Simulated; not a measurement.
CH5NSi, SMILES `C[Si]N` (lower singlet) (charge 0, multiplicity 1). This singlet lies 1.90 eV below the relaxed triplet at the level frozen-core CCSD(T)/cc-pVTZ.

Cartesian coordinates (Å):
SMILES: N[Si]C
```xyz
8

C      1.1945    -0.0208     0.1611
Si    -0.1169     0.3625    -1.1783
N     -1.5342     0.0416    -0.2677
H      1.7886     0.8803     0.3498
H      1.8986    -0.7681    -0.2197
H      0.7962    -0.3761     1.1154
H     -1.5669    -0.2639     0.6958
H     -2.4566     0.1453    -0.6629
```
Charge 0, multiplicity 1.

Q: Give the natural occupations of the active orbitals, the CASSCF energy and the corrected energy for frozen-core SC-NEVPT2@CASSCF(2e,2o)/cc-pVTZ // B3LYP-D3(BJ)/def2-TZVP.

A: 
```
Item                       Result
-------------------  ------------
natural occupations    1.93, 0.07
CASSCF energy        -384.2268 Ha
corrected energy     -384.7061 Ha
```
